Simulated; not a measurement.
`CO[Si](O)(Cl)Cl` + `FB(F)[SiH3]` → `CO[Si](F)(Cl)Cl` + `OB(F)[SiH3]`  (redistribution)

Gas-phase electronic energies from the program, PBE0-D4/def2-TZVP geometries. CCSD(T)/CBS is the MP2 limit (def2-TZVPP, def2-QZVPP) plus CCSD(T) − MP2 in def2-TZVPP, frozen cores. Functionals use def2-TZVPP. Each species was taken in one conformer, which may not be the lowest.

`CO[Si](O)(Cl)Cl`:

Z-matrix (Å, degrees):
```
C
O 1 1.414
H 1 1.090 2 107.7
H 1 1.094 2 111.0 3 119.4
H 1 1.094 2 110.8 3 -119.2
Si 2 1.613 1 126.2 3 -177.9
Cl 6 2.044 2 108.9 1 56.2
O 6 1.615 2 109.9 1 178.5
Cl 6 2.028 2 111.5 1 -63.2
H 8 0.959 6 117.9 2 -58.8
```

`FB(F)[SiH3]`:

```xyz
7

F    -0.338   -1.766    1.261
B     0.308   -0.666    0.922
F     1.352   -0.351    1.664
Si   -0.243    0.482   -0.665
H    -1.587    0.094   -1.162
H     0.755    0.293   -1.752
H    -0.248    1.914   -0.269
```

`CO[Si](F)(Cl)Cl`:

Cartesian coordinates in Å:
```
C 0.115 -0.359 1.383
O 0.311 0.590 0.348
Si -0.002 0.386 -1.212
F 0.942 -0.714 -1.841
Cl 0.336 2.134 -2.150
Cl -1.904 -0.247 -1.512
H 0.335 0.135 2.328
H 0.787 -1.212 1.260
H -0.919 -0.713 1.397
```

`OB(F)[SiH3]`:

```xyz
8

O    -1.338   -0.807    1.215
B    -0.252   -0.904    0.420
F     0.285   -2.116    0.325
Si    0.592    0.640   -0.610
H    -1.704    0.079    1.265
H     0.579    0.362   -2.071
H    -0.163    1.901   -0.364
H     2.001    0.845   -0.180
```

```
             level  ΔE (kJ/mol)
           PBE0-D4        -22.0
            B2PLYP        -22.2
               PBE        -24.3
            r2SCAN        -23.4
    MP2/def2-TZVPP        -20.6
     HF/def2-QZVPP        -19.8
    MP2/def2-QZVPP        -21.8
SCS-MP2/def2-QZVPP        -22.2
```

(1) What does CCSD(T)/CBS give? (Best estimate.)

Largest T1 diagnostic among the species: 0.014.

Results:

(1) The program gave: -22.4 kJ/mol. The listed levels differ from it by 0.4, 0.2, -1.9, -1.0, 1.8, 2.6, 0.6, 0.2 kJ/mol.

CCSD(T)/CBS has its own doubt, a few kJ/mol and more with outer-core shells, so smaller differences from it don't rank the levels.

Wall times of runs on species here (7 to 10 atoms): PBE0-D4/def2-TZVPP single point (4 runs), 1.7 to 2.4 s each on 2 to 4 threads, plus one NVIDIA H100 GPU for one of the runs; MP2/def2-QZVPP single point (4 runs), 2.8 to 15 s each on 2 to 4 threads, plus one NVIDIA H100 GPU for one of the runs; CCSD(T)/def2-TZVPP single point (4 runs), 3.3 to 55 s each on 2 to 4 threads, plus one NVIDIA H100 GPU for one of the runs; PBE0-D4/def2-TZVP vibrational analysis (3 runs), 59 s to 1.7 min each on 2 to 4 threads. They ran on various AMD EPYC, Arm Neoverse and Intel Xeon processors (where recorded). Some hosts and some GPUs were shared, and the program was a development build.
